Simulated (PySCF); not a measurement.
**Finite-field polarisability of Ta (tantalum, neutral)**

[Xe] 4f14 5d3 6s2, high-spin 4F determinant. All numbers are calculated (PySCF 2.14, a scalar-relativistic core potential, in def2-QZVPPD with the def2 core potential (60 electrons) (7s6p4d3f2g, 84 functions)). Frozen: 5s2 5p6. Energy changes in a uniform field (μhartree):

| axis | F (au) | HF | MP2 | CCSD | CCSD(T) |
| --- | --- | --- | --- | --- | --- |
| x | 0.0014 | -106.962 | -57.215 | -85.163 | -83.968 |
| x | 0.0028 | -428.262 | -227.672 | -340.643 | -335.875 |
| y | 0.0014 | -106.962 | -57.215 | -85.163 | -83.968 |
| y | 0.0028 | -428.262 | -227.672 | -340.643 | -335.875 |
| z | 0.0014 | -106.962 | -57.215 | -85.163 | -83.968 |
| z | 0.0028 | -428.262 | -227.672 | -340.643 | -335.875 |

Problem. Derive α along x at CCSD(T) from the two fields.

Solution. With ΔE = −αF²/2 − γF⁴/24, α = −(16 ΔE(F) − ΔE(2F))/(6F²) = 85.68 bohr³.

Problem. And the mean polarisability at each level?

Solution. HF 109.1, MP2 58.48, CCSD 86.90, CCSD(T) 85.68 bohr³. Reference: 74 ± 20 bohr³ (recommended; Schwerdtfeger and Nagle, table of static dipole polarizabilities (2023 update)).

Spin-orbit coupling, absent here, splits the open shell strongly.

Cost: the PySCF run behind this took 2.7 min of wall time on one thread of Arm Neoverse V1. The host was shared with other jobs. Work shared with other runs, such as the integrals, isn't counted.
